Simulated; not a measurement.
Input:

Input:
```yaml
crystal:
  periodic: [false, false, false]
  atoms:
    - {symbol: Ge, position_ang: [-0.01104719, -0.02428911, 0.76784213]}
    - {symbol: Br, position_ang: [1.09411213, -1.62548576, -0.38711500]}
    - {symbol: Br, position_ang: [-1.08401184, 1.64769295, -0.31491209]}
basis:
  gaussian:
    orbitals: def2-TZVPD
hamiltonian:
  xc: {name: SVWN5}
total_charge: 1
magnetization: {spin_polarized: true, initial_magnetization: 1}
output: {forces: true}
```

### Question
Predict the final energy.

### Answer
-7214.83263 Eh (SVWN5/def2-TZVPD). The basis has 168 functions.
